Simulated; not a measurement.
C2H4AlB (`[BH]1C=[CH][AlH]1`). The species carries charge 0 and has multiplicity 1. All single points use the PBE0-D4/def2-TZVP geometry.

```xyz
8

B    -0.640    1.073    0.347
C     0.765    0.449    0.339
C     0.721   -0.615   -0.528
Al   -1.183   -0.844   -0.215
H    -0.892    2.235    0.439
H     1.695    0.851    0.749
H     1.621   -1.002   -1.004
H    -2.087   -2.146   -0.125
```

**Question.** What is the dipole moment at B3LYP/def2-TZVPP? (Estimate.)

**Answer.** The program gave: 0.88 D, with components (0.73, -0.43, -0.24) D in this frame, pointing from negative to positive charge.

**Question.** And with PBE, r2SCAN, ωB97M-V? (Best estimate.)

**Answer.** The calculation gave: PBE 0.99 D, r2SCAN 0.97 D, ωB97M-V 0.87 D.

**Question.** Give the Mulliken charges with B3LYP, ωB97M-V, r2SCAN in def2-TZVPP. (An estimate is asked.)

**Answer.** The calculation gave: 
| atom | B3LYP | ωB97M-V | r2SCAN |
| --- | --- | --- | --- |
| B1 | -0.08 | -0.17 | -0.10 |
| C2 | -0.09 | -0.08 | -0.03 |
| C3 | -0.21 | -0.25 | -0.22 |
| Al4 | 0.27 | 0.29 | 0.37 |
| H5 | 0.04 | 0.10 | 0.02 |
| H6 | 0.10 | 0.11 | 0.06 |
| H7 | 0.10 | 0.10 | 0.05 |
| H8 | -0.12 | -0.09 | -0.14 |

B3LYP here is the variant with VWN-RPA as its local correlation; programs differ in this.

Wall times of runs on this molecule (8 atoms): PBE0-D4/def2-TZVPP single point, 1.4 s; B97M-V/def2-TZVPP single point, 3.9 s; wB97M-V/def2-TZVPP single point, 5.5 s; PBE0-D4/def2-TZVP relaxation, 16 s; PBE0-D4/def2-TZVP vibrational analysis, 57 s. They ran on 2 threads of Intel Xeon Platinum 8581C. The hosts were shared, so the times are rough. The program was a development build.
